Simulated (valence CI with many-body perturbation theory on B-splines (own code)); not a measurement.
Values are calculated unless marked as measured or tabulated.
## From CI to CI+MBPT in Hs LXXV

Method: configuration interaction combined with many-body perturbation theory (CI+MBPT): six valence electrons over a frozen Dirac-Fock core [Ar] 3d10, radial functions for each j: 9 s, 9 p, 8 d, 6 f, 3 g, 1 h, with the one-electron correlation potential Σ1 (screened to all orders), the two-electron term Σ2, the three-electron term Σ3, Breit, model QED; selected single and double excitations, second order for the rest, scaled by the run's own slope (own B-spline code, finite nucleus).

The last digits are not significant, and no measured levels were compared; by estimate large intervals hold to a few tenths of a per cent, small ones and those within an open d or f shell to about a per cent. Among the levels kept, up to 690 cm⁻¹ of a level comes from second order outside the variational space, and about a tenth of that is noise between levels of different J, which matters for small intervals.

Each rung adds one term. CI alone is the Dirac-Coulomb CI over the frozen core; QED comes last and gives the full result, which names the levels. Energies are above (4s^2 4p1/2^2 4p3/2^2) J=2 on the same rung, in eV.

Levels are named by their leading jj configuration (3d3/2^4 stands for four electrons in 3d with j = 3/2), which in mixed levels can hold well under half, so a name can repeat and another be missing.

```
                         Level  CI alone    + Σ1    + Σ2    + Σ3  + Breit    Full
    (4s^2 4p1/2^2 4p3/2^2) J=0     15.19   15.19   15.04   14.99    15.23   15.23
(4s^2 4p1/2^2 4p3/2 4d3/2) J=2    285.12  284.67  284.28  284.32   284.09  282.44
(4s^2 4p1/2^2 4p3/2 4d3/2) J=0    290.13  289.68  289.28  289.32   289.39  287.74
(4s^2 4p1/2^2 4p3/2 4d3/2) J=1    292.18  291.73  291.21  291.24   291.04  289.39
(4s^2 4p1/2^2 4p3/2 4d3/2) J=3    292.62  292.17  291.74  291.75   291.31  289.67
(4s^2 4p1/2^2 4p3/2 4d5/2) J=4    429.96  429.78  429.34  429.40   426.80  425.46
(4s^2 4p1/2^2 4p3/2 4d5/2) J=2    438.76  438.59  437.78  437.81   435.37  434.01
(4s^2 4p1/2^2 4p3/2 4d5/2) J=3    456.08  455.91  454.52  454.46   451.93  450.57
(4s^2 4p1/2^2 4p3/2 4d5/2) J=1    462.56  462.39  461.23  461.14   458.92  457.55
    (4s^2 4p1/2^2 4d3/2^2) J=2    576.00  575.10  574.29  574.35   573.87  570.56
    (4s^2 4p1/2^2 4d3/2^2) J=0    592.22  591.31  590.35  590.36   590.23  586.93
(4s^2 4p1/2^2 4d3/2 4d5/2) J=3    726.28  725.69  724.58  724.63   721.81  718.92
(4s^2 4p1/2^2 4d3/2 4d5/2) J=4    729.11  728.57  727.67  727.70   724.57  721.86
(4s^2 4p1/2^2 4d3/2 4d5/2) J=2    733.60  733.01  731.74  731.77   729.01  726.11
(4s^2 4p1/2^2 4d3/2 4d5/2) J=1    738.79  738.16  736.68  736.71   734.32  731.30
(4s^2 4p1/2^2 4p3/2 4f5/2) J=3    753.49  753.16  751.96  751.60   748.19  746.35
(4s^2 4p1/2^2 4p3/2 4f5/2) J=2    755.07  754.97  754.19  753.91   749.65  748.20
(4s^2 4p1/2^2 4p3/2 4f5/2) J=1    757.92  758.09  757.70  757.43   752.31  751.47
      (4s^2 4p1/2 4p3/2^3) J=1    765.08  765.42  765.53  765.40   759.34  758.51
```

Task: How does the ionisation energy move along the ladder, and which term matters most?

Result: CI alone 5892.0, + Σ1 5893.7, + Σ2 5894.7, + Σ3 5893.9, + Breit 5887.9, + QED 5886.6 eV. The largest step is Breit, -6.0 eV. NIST lists 5880 ± 90 eV (theoretical).

Timing: the calculation behind this took 12 min of wall time on one thread of Intel Xeon at 2.3 GHz. The host was shared with other jobs, which can slow a run.
